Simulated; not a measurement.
The numbers below are computed, except where a source is named.
Dispersion coefficients C6 (hartree bohr^6) between ground-configuration atoms and ions, from the Casimir-Polder integral (3/pi) of alpha_A(iw) alpha_B(iw). Code: a radial shooting solver on a logarithmic mesh with Libxc functionals. Model: scalar-relativistic Kohn-Sham, exchange-only LDA, spin-unpolarised, spherical densities, finite nucleus; Fermi nuclear charge, rms radius of each element as measured or else 0.836 A^(1/3) + 0.57 fm. Response by self-consistent Sternheimer equations with the Hartree and adiabatic exchange-only LDA kernel, the relativistic mass of each level held fixed and spin-orbit coupling left out. For heavy and open-shell atoms this level of theory can miss by tens of per cent.

| C6 | Db | Re2+ | Er+ | Ta | Rh3+ | Sn3+ | Cf2+ |
|---|---|---|---|---|---|---|---|
| Db | 1166 |  |  |  |  |  |  |
| Re2+ | 286.8 | 86.35 |  |  |  |  |  |
| Er+ | 745.0 | 179.0 | 479.5 |  |  |  |  |
| Ta | 1126 | 272.2 | 720.9 | 1091 |  |  |  |
| Rh3+ | 131.4 | 43.89 | 81.43 | 123.0 | 23.56 |  |  |
| Sn3+ | 180.1 | 54.81 | 112.5 | 170.7 | 28.10 | 34.92 |  |
| Cf2+ | 265.4 | 84.27 | 165.6 | 250.1 | 44.27 | 53.85 | 84.03 |

Static polarisabilities (bohr^3): Db ([Rn] 5f14 6d3 7s2) 93.61, Re2+ ([Xe] 4f14 5d5) 13.65, Er+ ([Xe] 4f12 6s1) 60.41, Ta ([Xe] 4f14 5d3 6s2) 86.03, Rh3+ ([Kr] 4d6) 5.079, Sn3+ ([Kr] 4d10 5s1) 8.473, Cf2+ ([Rn] 5f10) 11.95. The combination rule 2 Ca Cb / ((alpha_b/alpha_a) Ca + (alpha_a/alpha_b) Cb) gives 168.8 for Er+-Re2+, against 179.0 from the integral.

Cost: 7 timed runs behind this took 0.59 to 1.4 s of wall time each (median 0.95 s), on one thread (processor not recorded).
